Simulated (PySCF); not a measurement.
Compounds:

A. `Cc1n[nH]nc1[Si](C)(C)C`
B. SMILES N#Cc1cpcpc1C#N
C. `CC(C)[SiH2]/C=C\[SiH2]P`
D. `C=Cc1ccc(C(C)=O)pc1`

Spectrum 1. $^{13}$C{$^{1}$H} NMR (computed): δ 197.3 (CH), 167.4 (CH), 147.6 (C), 127.4 (C), 123.5 (C), 122.6 (C).

Spectrum 2. $^{13}$C{$^{1}$H} NMR (computed): δ 158.6 (CH), 154.2 (CH), 20.9 (CH3), 17.5 (CH).

Spectrum 3. $^{13}$C{$^{1}$H} NMR (computed): δ 200.0 (C), 170.8 (C), 157.8 (CH), 149.6 (C), 146.4 (CH), 142.3 (CH), 136.2 (CH), 127.2 (CH2), 31.0 (CH3).

Spectrum 4. $^{13}$C{$^{1}$H} NMR (computed): δ 154.2 (C), 147.4 (C), 14.1 (CH3), -1.1 (CH3).

PySCF 2.14.0 with density-fitted response routines calculation with shieldings: GIAO PBE0/pcSseg-1 and coordinates at the GFN2-xTB level; non-relativistic Hamiltonian, single conformer, in vacuum, equivalent nuclei averaged.

Referencing at the same level of theory: TMS for $^{13}$C (186.93 ppm). Splittings of carbon signals by F and P are missing where no couplings were computed. Shifts are as computed. Against solution values, carbons near 30 ppm lie about +3 ppm off and those near 130 ppm about +5 ppm. Of 1211 compounds with measured shifts, 218 miss one by over three times the rms of a fit or turn the order of signals round; such compounds aren't used in these exercises.

Match each spectrum to its structure.

Answers

1–B, 2–C, 3–D, 4–A.

- Spectrum 1 (B): 6 $^{13}$C signals; δC 123.5 is a nitrile carbon; δC 122.6 is a nitrile carbon.
- Spectrum 2 (C): 4 $^{13}$C signals; δC 158.6 is an alkene CH; δC 154.2 is an alkene CH.
- Spectrum 3 (D): 9 $^{13}$C signals; δC 200.0 is a ketone carbonyl carbon; δC 146.4 is an alkene CH.
- Spectrum 4 (A): 4 $^{13}$C signals; δC 14.1 is a methyl carbon on an aromatic ring; δC -1.1 is a methyl carbon bonded to Si.

Run times: 4 timed runs behind this (PBE0/pcSseg-1 NMR shielding; inputs of 12 to 23 atoms) took 98 s to 2 min of wall time each, on one thread of Arm Neoverse N1 or Intel Xeon Platinum 8259CL (where recorded). Some hosts were shared, so the times are rough.
